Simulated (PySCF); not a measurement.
## Level dependence for `CC(C)(C)Br`, C₄H₉Br

Geometry:
```csv
atom,x (Å),y (Å),z (Å)
C1,-0.780,1.168,-0.426
C2,-0.004,-0.010,0.136
C3,1.039,-0.517,-0.844
C4,-0.925,-1.123,0.604
Br5,0.975,0.652,1.743
H6,-1.344,0.839,-1.316
H7,-1.497,1.561,0.309
H8,-0.107,1.984,-0.725
H9,1.625,-1.341,-0.412
H10,0.533,-0.890,-1.749
H11,1.731,0.283,-1.141
H12,-1.501,-1.502,-0.257
H13,-1.636,-0.762,1.361
H14,-0.355,-1.959,1.032
```

Two-component X2C with spin–orbit coupling, PySCF, PBE0-D3(BJ)/def2-SVP geometry. At PBE/pcSseg-1 (x2c-TZVPall-2c with free s on Br), spin–orbit X2C: σ(Br, atom 5), ppm = 2120; σ(C2), ppm = 117.7; Vzz(Br, atom 5), au = 7.302.

**Question.** How do these values move with PBE0/pcJ-1 (dyall-v2z on Br), spin–orbit X2C; B3LYP/pcJ-1 (dyall-v2z on Br), spin–orbit X2C; BHandHLYP/pcJ-1 (dyall-v2z on Br), spin–orbit X2C; KT2/pcJ-1 (dyall-v2z on Br), spin–orbit X2C; PBE/pcJ-1 (dyall-v2z on Br), spin–orbit X2C?

**Answer.** 
```csv
level,"σ(Br, atom 5), ppm","σ(C2), ppm","Vzz(Br, atom 5), au",basis functions
"PBE0/pcJ-1 (dyall-v2z on Br), spin–orbit X2C",2217,124.1,7.499,281
"B3LYP/pcJ-1 (dyall-v2z on Br), spin–orbit X2C",2157,117.4,7.598,281
"BHandHLYP/pcJ-1 (dyall-v2z on Br), spin–orbit X2C",2296,126.1,7.532,281
"KT2/pcJ-1 (dyall-v2z on Br), spin–orbit X2C",2169,123.7,7.167,281
"PBE/pcJ-1 (dyall-v2z on Br), spin–orbit X2C",2096,116.6,7.507,281
```

σ(Br, atom 5), ppm: from 2096 (PBE/pcJ-1 (dyall-v2z on Br), spin–orbit X2C) to 2296 (BHandHLYP/pcJ-1 (dyall-v2z on Br), spin–orbit X2C). σ(C2), ppm: from 116.6 (PBE/pcJ-1 (dyall-v2z on Br), spin–orbit X2C) to 126.1 (BHandHLYP/pcJ-1 (dyall-v2z on Br), spin–orbit X2C). Vzz(Br, atom 5), au: from 7.167 (KT2/pcJ-1 (dyall-v2z on Br), spin–orbit X2C) to 7.598 (B3LYP/pcJ-1 (dyall-v2z on Br), spin–orbit X2C).

Cost: 6 timed runs behind this (inputs of 14 atoms) took 48 s to 3.6 min of wall time each (median 1.8 min), on one thread of Arm Neoverse V1 or Intel Xeon Platinum 8488C. Among them: PBE/pcJ-1 Br:dyall-v2z NMR shielding, 60 s; KT2/pcJ-1 Br:dyall-v2z NMR shielding, 60 s; B3LYP/pcJ-1 Br:dyall-v2z NMR shielding, 2.5 min; BHandHLYP/pcJ-1 Br:dyall-v2z NMR shielding, 2.5 min; PBE0/pcJ-1 Br:dyall-v2z NMR shielding, 3.6 min. This isn't a like-for-like benchmark. The hosts were shared with other jobs, which can slow a run.
